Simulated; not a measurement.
A nudged elastic band was laid between two geometries of AlCl2H5OSi (10 atoms, charge 0, multiplicity 1).

All numbers below come from an electronic-structure code, RKS BLYP-D4/def2-SVP.

```yaml
movable_images: 9
climbing_image: yes
spring: 5.0 eV/Å²
optimiser: quadratic models (default)
start_path: through a guess of the saddle point
force_threshold: 0.05 eV/Å
iteration_limit: 60
end_points: relaxed
```

Image 0:

```xyz
10
Properties=species:S:1:pos:R:3
Al -0.171 0.004 0.307
H -0.570 0.568 1.726
Cl 1.809 0.448 -0.451
Cl -1.729 -0.153 -1.179
O 0.216 -1.923 0.498
Si -0.822 -3.271 0.052
H -0.164 -4.467 0.663
H -2.130 -2.965 0.686
H -0.883 -3.399 -1.432
H 1.175 -2.013 0.291
```

Image 10:

```xyz
10
Properties=species:S:1:pos:R:3
Al 0.129 -0.397 -0.483
H -0.064 0.327 1.793
Cl 2.123 0.275 -0.525
Cl -1.392 0.906 -1.136
O -0.215 -2.030 -0.174
Si -0.771 -3.599 -0.065
H 0.357 -4.515 0.307
H -1.835 -3.685 0.991
H -1.346 -4.036 -1.380
H -0.258 -0.417 1.831
```

**Question.** Which bonds break or form, and what moves?

**Answer.** Bonds broken: Al1–H2, O5–H10. Bonds formed: H2–H10. AlCl2H5OSi becomes AlCl2H3OSi + H2.

**Question.** Give the energies along the band, and the barrier.

**Answer.** It converged. The highest image is number 6 of 0 to 10, 0.70 eV above the first end and 0.92 eV above the last; the last end lies 0.22 eV below the first. A vibrational analysis at the climbing image gives one clearly imaginary mode, 1147i cm⁻¹: a first-order saddle point. The orbitals stay closed-shell, which can raise the energy where a bond breaks towards radicals; this wasn't checked here.

```json
{"image": "0", "path coordinate (Å)": "0.00", "energy (eV)": "0.00", "Al1–H2 (Å)": "1.58", "O5–H10 (Å)": "0.99", "H2–H10 (Å)": "3.43"}
{"image": "1", "path coordinate (Å)": "0.63", "energy (eV)": "0.01", "Al1–H2 (Å)": "1.58", "O5–H10 (Å)": "0.98", "H2–H10 (Å)": "3.33"}
{"image": "2", "path coordinate (Å)": "1.26", "energy (eV)": "0.03", "Al1–H2 (Å)": "1.58", "O5–H10 (Å)": "0.98", "H2–H10 (Å)": "3.16"}
{"image": "3", "path coordinate (Å)": "1.90", "energy (eV)": "0.04", "Al1–H2 (Å)": "1.58", "O5–H10 (Å)": "0.98", "H2–H10 (Å)": "2.85"}
{"image": "4", "path coordinate (Å)": "2.53", "energy (eV)": "0.11", "Al1–H2 (Å)": "1.59", "O5–H10 (Å)": "0.98", "H2–H10 (Å)": "2.39"}
{"image": "5", "path coordinate (Å)": "3.16", "energy (eV)": "0.27", "Al1–H2 (Å)": "1.61", "O5–H10 (Å)": "0.99", "H2–H10 (Å)": "1.87"}
{"image": "6", "path coordinate (Å)": "3.79", "energy (eV)": "0.70", "Al1–H2 (Å)": "1.74", "O5–H10 (Å)": "1.22", "H2–H10 (Å)": "1.11"}
{"image": "7", "path coordinate (Å)": "4.41", "energy (eV)": "0.02", "Al1–H2 (Å)": "2.09", "O5–H10 (Å)": "1.84", "H2–H10 (Å)": "0.80"}
{"image": "8", "path coordinate (Å)": "5.04", "energy (eV)": "-0.20", "Al1–H2 (Å)": "2.36", "O5–H10 (Å)": "2.39", "H2–H10 (Å)": "0.77"}
{"image": "9", "path coordinate (Å)": "5.66", "energy (eV)": "-0.22", "Al1–H2 (Å)": "2.40", "O5–H10 (Å)": "2.59", "H2–H10 (Å)": "0.77"}
{"image": "10", "path coordinate (Å)": "6.28", "energy (eV)": "-0.22", "Al1–H2 (Å)": "2.40", "O5–H10 (Å)": "2.57", "H2–H10 (Å)": "0.77"}
```

**Question.** What is the geometry of the highest image?

**Answer.** 
```xyz
10
Properties=species:S:1:pos:R:3
Al 0.081 -0.120 -0.131
H 0.075 -0.107 1.611
Cl 1.918 0.502 -0.971
Cl -1.740 0.536 -0.994
O 0.001 -1.908 0.372
Si -0.754 -3.414 0.050
H 0.037 -4.484 0.731
H -2.155 -3.390 0.575
H -0.743 -3.601 -1.433
H 0.007 -1.185 1.352
```

**Question.** What are the harmonic wavenumbers there?

**Answer.** 1147i, 27, 52, 89, 145, 179, 265, 418, 433, 548, 594, 699, 711, 827, 921, 934, 973, 1070, 1186, 1636, 1872, 2178, 2191, 2199 cm⁻¹.

The run took 4.4 min on 4 threads of Arm Neoverse V2 (shared host), peak memory 0.17 GiB.
